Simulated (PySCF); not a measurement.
Al2(mu-F)2(Cl)4 (Al₂Cl₄F₂), SMILES [Cl][Al]([Cl])[F].[F][Al]([Cl])[Cl] (of the two monomers; the molecule is their bridged dimer), neutral, multiplicity 1. Atoms are numbered in the order given.

```xyz
8

Al     0.0000     0.0000     1.4094
Al     0.0000     0.0000    -1.4094
F      1.1890     0.0000     0.0000
Cl     0.0000     1.8490     2.3795
Cl     0.0000    -1.8490     2.3795
F     -1.1890     0.0000     0.0000
Cl     0.0000     1.8490    -2.3795
Cl     0.0000    -1.8490    -2.3795
```

Geometry optimised at PBE-D3(BJ)/def2-SVP. The isomer is the one that the SMILES or the coordinates give; other isomers of the formula were not compared.

The numbers are results of PBE-D3(BJ)/def2-SVP (PySCF), not measurements.

Frequencies are harmonic and unscaled.

Computed harmonic wavenumbers and intensities:
| mode | ν (cm⁻¹) | IR (km/mol) | moving atoms (share of kinetic energy) |
|---|---|---|---|
| 1 | 34 | 0.6 | Cl 85 %, F 13 % |
| 2 | 54 | 0.0 | Cl 100 % |
| 3 | 98 | 0.0 | Cl 99 % |
| 4 | 119 | 0.0 | Cl 76 %, Al 24 % |
| 5 | 136 | 15.9 | Cl 39 %, F 32 %, Al 29 % |
| 6 | 138 | 20.3 | Cl 66 %, Al 20 %, F 14 % |
| 7 | 175 | 0.0 | F 90 %, Cl 10 % |
| 8 | 193 | 0.0 | Al 67 %, F 17 %, Cl 16 % |
| 9 | 269 | 22.6 | F 70 %, Cl 26 % |
| 10 | 291 | 0.0 | Cl 72 %, Al 22 % |
| 11 | 412 | 0.2 | Cl 67 %, F 29 % |
| 12 | 438 | 0.0 | F 77 %, Al 22 % |
| 13 | 484 | 0.0 | F 64 %, Cl 20 %, Al 16 % |
| 14 | 554 | 115.4 | F 52 %, Al 48 % |
| 15 | 588 | 502.9 | Al 53 %, F 41 % |
| 16 | 631 | 0.0 | Al 68 %, Cl 32 % |
| 17 | 647 | 0.0 | Al 61 %, F 31 % |
| 18 | 653 | 345.9 | Al 71 %, Cl 28 % |
